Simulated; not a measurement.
Program: an electronic-structure code.

Input file:

```yaml
crystal:
  lattice:
    - [10.04, 0.0, 0.0]
    - [-5.02, 8.694895, 0.0]
    - [0.0, 0.0, 11.0]
  atoms:
    - { symbol: B, position: [-6.478e-05, 0.0005218, 0.09258882] }
    - { symbol: "N", position: [0.1665903, 0.08350782, 0.08952898] }
    - { symbol: B, position: [-0.00085598, 0.25008648, 0.10035318] }
    - { symbol: "N", position: [0.16872507, 0.33321646, 0.10650049] }
    - { symbol: B, position: [-0.00104258, 0.50202287, 0.08268636] }
    - { symbol: "N", position: [0.1629367, 0.58686386, 0.07812574] }
    - { symbol: B, position: [-0.00097107, 0.75082467, 0.08340808] }
    - { symbol: "N", position: [0.16558868, 0.83482876, 0.08167507] }
    - { symbol: B, position: [0.249894, 0.00050377, 0.08466173] }
    - { symbol: "N", position: [0.41678159, 0.08256379, 0.0842178] }
    - { symbol: B, position: [0.2519698, 0.2494863, 0.09240575] }
    - { symbol: "N", position: [0.41801838, 0.33181329, 0.07743173] }
    - { symbol: B, position: [0.24366026, 0.50614781, 0.11189918] }
    - { symbol: "N", position: [0.41662318, 0.58116983, 0.10671312] }
    - { symbol: B, position: [0.24781153, 0.75086402, 0.08284967] }
    - { symbol: "N", position: [0.41559441, 0.83223657, 0.09373308] }
    - { symbol: B, position: [0.49955375, -0.00047231, 0.09015282] }
    - { symbol: "N", position: [0.66657466, 0.08331467, 0.09262321] }
    - { symbol: B, position: [0.5005544, 0.24933662, 0.08058932] }
    - { symbol: "N", position: [0.66731698, 0.33309072, 0.08404607] }
    - { symbol: B, position: [0.50020846, 0.49781697, 0.09235357] }
    - { symbol: "N", position: [0.66622331, 0.58322149, 0.08927804] }
    - { symbol: B, position: [0.49986853, 0.75082631, 0.1007365] }
    - { symbol: "N", position: [0.66581634, 0.83328038, 0.096799] }
    - { symbol: B, position: [0.74959709, 0.0003217, 0.09509942] }
    - { symbol: "N", position: [0.91660701, 0.0840702, 0.09654115] }
    - { symbol: B, position: [0.75033091, 0.25030337, 0.09003344] }
    - { symbol: "N", position: [0.91760703, 0.3342946, 0.09354736] }
    - { symbol: B, position: [0.74930592, 0.49998781, 0.08441432] }
    - { symbol: "N", position: [0.91499512, 0.58425731, 0.08152308] }
    - { symbol: B, position: [0.74932575, 0.74989088, 0.09259759] }
    - { symbol: "N", position: [0.91572076, 0.83412335, 0.08940582] }
    - { symbol: Si, position: [0.29559218, 0.45557293, 0.27511721] }
magnetization:
  spin_polarized: true
basis:
  ecutwfc: 420.0
kpoints:
  mp_grid: { grid: [1, 1, 1] }
hamiltonian:
  xc: lda
scf:
  occupations: { method: fermi_dirac, width: 0.02 }
  lower_state_search: "off"
  max_iter: 68
neb:
  images: 7
  f_tol: 0.05
  initial_path: idpp
  max_iterations: 8
  final_atoms:
    - { symbol: B, position_ang: [-0.00067425, -0.00010912, 0.09259759] }
    - { symbol: "N", position_ang: [0.16572076, 0.08412335, 0.08940582] }
    - { symbol: B, position_ang: [-0.00040291, 0.2503217, 0.09509942] }
    - { symbol: "N", position_ang: [0.16660701, 0.3340702, 0.09654115] }
    - { symbol: B, position_ang: [0.00033091, 0.50030337, 0.09003344] }
    - { symbol: "N", position_ang: [0.16760703, 0.5842946, 0.09354736] }
    - { symbol: B, position_ang: [-0.00069408, 0.74998781, 0.08441432] }
    - { symbol: "N", position_ang: [0.16499512, 0.83425731, 0.08152308] }
    - { symbol: B, position_ang: [0.24902893, 0.00082467, 0.08340808] }
    - { symbol: "N", position_ang: [0.41558868, 0.08482876, 0.08167507] }
    - { symbol: B, position_ang: [0.24993522, 0.2505218, 0.09258882] }
    - { symbol: "N", position_ang: [0.4165903, 0.33350782, 0.08952898] }
    - { symbol: B, position_ang: [0.24914402, 0.50008648, 0.10035318] }
    - { symbol: "N", position_ang: [0.41872507, 0.58321646, 0.10650049] }
    - { symbol: B, position_ang: [0.24895742, 0.75202287, 0.08268636] }
    - { symbol: "N", position_ang: [0.4129367, 0.83686386, 0.07812574] }
    - { symbol: B, position_ang: [0.49781153, 0.00086402, 0.08284967] }
    - { symbol: "N", position_ang: [0.66559441, 0.08223657, 0.09373308] }
    - { symbol: B, position_ang: [0.499894, 0.25050377, 0.08466173] }
    - { symbol: "N", position_ang: [0.66678159, 0.33256379, 0.0842178] }
    - { symbol: B, position_ang: [0.5019698, 0.4994863, 0.09240575] }
    - { symbol: "N", position_ang: [0.66801838, 0.58181329, 0.07743173] }
    - { symbol: B, position_ang: [0.49366026, 0.75614781, 0.11189918] }
    - { symbol: "N", position_ang: [0.66662318, 0.83116983, 0.10671312] }
    - { symbol: B, position_ang: [0.74986853, 0.00082631, 0.1007365] }
    - { symbol: "N", position_ang: [0.91581634, 0.08328038, 0.096799] }
    - { symbol: B, position_ang: [0.74955375, 0.24952769, 0.09015282] }
    - { symbol: "N", position_ang: [0.91657466, 0.33331467, 0.09262321] }
    - { symbol: B, position_ang: [0.7505544, 0.49933662, 0.08058932] }
    - { symbol: "N", position_ang: [0.91731698, 0.58309072, 0.08404607] }
    - { symbol: B, position_ang: [0.75020846, 0.74781697, 0.09235357] }
    - { symbol: "N", position_ang: [0.91622331, 0.83322149, 0.08927804] }
    - { symbol: Si, position_ang: [0.54559218, 0.70557293, 0.27511721] }
  order_check: true
```

Command:

```bash
$ dft run input.yaml --threads 2 --pin off --max-ram 5120MiB --backend cpu --events-out ev --progress --plain --runs-dir out
```

What happens when this is run?

The input was rejected before any iteration.

```
Error: 33 input errors — fix all and re-run
  1. invalid value for `neb.final_atoms`: atom 0 takes position alone, and under basis.gaussian position_ang alone
  2. invalid value for `neb.final_atoms`: atom 1 takes position alone, and under basis.gaussian position_ang alone
  3. invalid value for `neb.final_atoms`: atom 2 takes position alone, and under basis.gaussian position_ang alone
  4. invalid value for `neb.final_atoms`: atom 3 takes position alone, and under basis.gaussian position_ang alone
  5. invalid value for `neb.final_atoms`: atom 4 takes position alone, and under basis.gaussian position_ang alone
  6. invalid value for `neb.final_atoms`: atom 5 takes position alone, and under basis.gaussian position_ang alone
  7. invalid value for `neb.final_atoms`: atom 6 takes position alone, and under basis.gaussian position_ang alone
[...]
 31. invalid value for `neb.final_atoms`: atom 30 takes position alone, and under basis.gaussian position_ang alone
 32. invalid value for `neb.final_atoms`: atom 31 takes position alone, and under basis.gaussian position_ang alone
 33. invalid value for `neb.final_atoms`: atom 32 takes position alone, and under basis.gaussian position_ang alone
```

Cost: the LDA path search behind this (33 atoms in its input) lasted 0.03 s of wall time on 2 threads of Intel Xeon at 2.8 GHz (Skylake/Cascade Lake). The host was shared with other jobs. The program was a development build.
